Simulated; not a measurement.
Results of a calculation; reference values are marked as such.
Neutral meitnerium, 109 electrons, occupied as [Rn] 5f14 6d7 7s2 (a chosen configuration; the ground configuration is not known).

Level of theory: non-relativistic Kohn-Sham, PBE, spin-polarised, spherical densities, point nucleus; open shells are filled with parallel spins first (spin-orbit coupling, left out, can overturn this in heavy ions); relativity is left out, which matters for an element this heavy (a radial shooting solver on a logarithmic mesh with Libxc functionals).

Energy parts (eV):
part                       energy
total                 -1044631.41
kinetic                1044455.34
electron-nucleus      -2477103.07
Hartree                 403661.82
exchange-correlation    -15645.51

Orbitals (lengths in bohr, moments of r in powers of bohr; r(max) is where P^2 peaks; r(90%) holds 90 % of the orbital's charge):
| orbital | occ. | eigenvalue (eV) | <1/r> | r(90%) | r(max) |
|---|---|---|---|---|---|
| 1s up | 1 | -142858.3 | 108.4 | 0.0246 | 0.009206 |
| 1s down | 1 | -142858.3 | 108.4 | 0.0246 | 0.009206 |
| 2s up | 1 | -25648.21 | 25.90 | 0.0881 | 0.04958 |
| 2s down | 1 | -25648.09 | 25.90 | 0.0881 | 0.04958 |
| 2p up | 3 | -24954.49 | 25.95 | 0.0781 | 0.03829 |
| 2p down | 3 | -24954.40 | 25.95 | 0.0781 | 0.03829 |
| 3s up | 1 | -6841.121 | 10.35 | 0.206 | 0.1326 |
| 3s down | 1 | -6841.076 | 10.35 | 0.206 | 0.1326 |
| 3p up | 3 | -6488.710 | 10.33 | 0.198 | 0.1238 |
| 3p down | 3 | -6488.669 | 10.33 | 0.198 | 0.1238 |
| 3d up | 5 | -5829.881 | 10.30 | 0.177 | 0.09582 |
| 3d down | 5 | -5829.812 | 10.30 | 0.177 | 0.09582 |
| 4s up | 1 | -1894.039 | 4.850 | 0.416 | 0.2830 |
| 4s down | 1 | -1893.974 | 4.850 | 0.416 | 0.2830 |
| 4p up | 3 | -1721.610 | 4.784 | 0.416 | 0.2785 |
| 4p down | 3 | -1721.539 | 4.784 | 0.416 | 0.2785 |
| 4d up | 5 | -1397.585 | 4.658 | 0.413 | 0.2644 |
| 4d down | 5 | -1397.497 | 4.658 | 0.413 | 0.2644 |
| 4f up | 7 | -941.3942 | 4.476 | 0.395 | 0.2174 |
| 4f down | 7 | -941.3105 | 4.476 | 0.395 | 0.2174 |
| 5s up | 1 | -447.1488 | 2.374 | 0.811 | 0.5571 |
| 5s down | 1 | -446.9928 | 2.373 | 0.811 | 0.5571 |
| 5p up | 3 | -372.8516 | 2.290 | 0.838 | 0.5665 |
| 5p down | 3 | -372.6975 | 2.290 | 0.838 | 0.5665 |
| 5d up | 5 | -238.3971 | 2.110 | 0.907 | 0.5870 |
| 5d down | 5 | -238.2309 | 2.110 | 0.906 | 0.5870 |
| 5f up | 7 | -68.9702 | 1.748 | 1.12 | 0.6344 |
| 5f down | 7 | -68.6755 | 1.751 | 1.11 | 0.6343 |
| 6s up | 1 | -68.1474 | 1.044 | 1.76 | 1.146 |
| 6s down | 1 | -66.7838 | 1.050 | 1.75 | 1.142 |
| 6p up | 3 | -44.9189 | 0.9468 | 1.95 | 1.226 |
| 6p down | 3 | -43.3774 | 0.9520 | 1.94 | 1.221 |
| 6d up | 5 | -10.0465 | 0.6953 | 2.80 | 1.499 |
| 6d down | 2 | -8.3927 | 0.6884 | 2.89 | 1.495 |
| 7s up | 1 | -4.9150 | 0.3549 | 5.20 | 2.941 |
| 7s down | 1 | -4.3303 | 0.3383 | 5.46 | 3.041 |

The highest occupied level is 7s down at -4.330 eV. Spin moment in Bohr magnetons: 3. Virial ratio -V/T = 2.00017.

Timing: the run behind this took 3.6 s of wall time on one thread (processor not recorded).
